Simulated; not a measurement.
Reactions of CH7AlClNSi, SMILES `C[SiH](N)[AlH][Cl]`.

Program: an electronic-structure code. Geometries: PBE0-D4/def2-TZVP. ΔE: electronic, gas phase. CBS: MP2 limit from def2 TZ/QZ plus the TZ coupled-cluster correction, frozen cores. This one scheme is used for every species, atoms too. Functionals use def2-TZVPP. B3LYP here is the variant with VWN-RPA as its local correlation; programs differ in this. No spin–orbit coupling; open shells (•) take unrestricted orbitals. Spin–orbit coupling would lower the free atoms: a little for Al, C, Cl, Si. Bonds to Br are less sure, by a few kJ/mol each and by 10 to 20 or more in all where they break to atoms, as the def2 sets lack core-valence functions. Scalar relativity is left out up to krypton. Each species was taken in one conformer, which may not be the lowest.

```csv
reaction,CCSD(T)/CBS(def2) (kJ/mol)
`C[SiH](N)[AlH][Cl]` + H₂O → `[OH][AlH][Cl]` + `C[SiH2]N`,-147
`C[SiH](N)[AlH][Cl]` + HBr → `C[SiH](N)Br` + `[AlH2][Cl]`,-124
`C[SiH](N)[AlH][Cl]` + H₂ → `C[SiH](N)[AlH2]` + HCl,158
`C[SiH](N)[AlH][Cl]` + HCl → `[Cl][AlH][Cl]` + `C[SiH2]N`,?
`C[SiH](N)[AlH][Cl]` + `N=C=O` → `O=C=[N][AlH][Cl]` + `C[SiH2]N`,-153
`C[SiH](N)[AlH][Cl]` → `[CH3][AlH][Cl]` + `N[SiH]`,?
`C[SiH](N)[AlH][Cl]` → `[AlH2][Cl]` + `C[Si]N`,?
`C[SiH](N)[AlH][Cl]` → `[NH2][AlH][CH2][SiH2]Cl`,-10
`C[SiH](N)[AlH][Cl]` → Al• + C• + Cl• + 7 H• + N• + Si•,4008
```

Fill in the missing values. (Best estimate.)

The program gave: `C[SiH](N)[AlH][Cl]` + HCl → `[Cl][AlH][Cl]` + `C[SiH2]N`: -170.0 kJ/mol; `C[SiH](N)[AlH][Cl]` → `[CH3][AlH][Cl]` + `N[SiH]`: +145.3 kJ/mol; `C[SiH](N)[AlH][Cl]` → `[AlH2][Cl]` + `C[Si]N`: +151.9 kJ/mol.

Largest T1 diagnostic: 0.018, for Al•.

Wall times of runs on species here (2 to 12 atoms): PBE0-D4/def2-TZVPP single point (17 runs), 0.05 to 4.2 s each; CCSD(T)/def2-TZVPP single point (17 runs), 0.1 s to 3.2 min each; PBE0-D4/def2-TZVP relaxation (17 runs), 0.15 to 94 s each; PBE0-D4/def2-TZVP vibrational analysis (14 runs), 0.15 s to 1.8 min each. They ran on 2 to 4 threads of various AMD EPYC, Arm Neoverse and Intel Xeon processors (where recorded). Some hosts were shared with other jobs. The program was a development build.
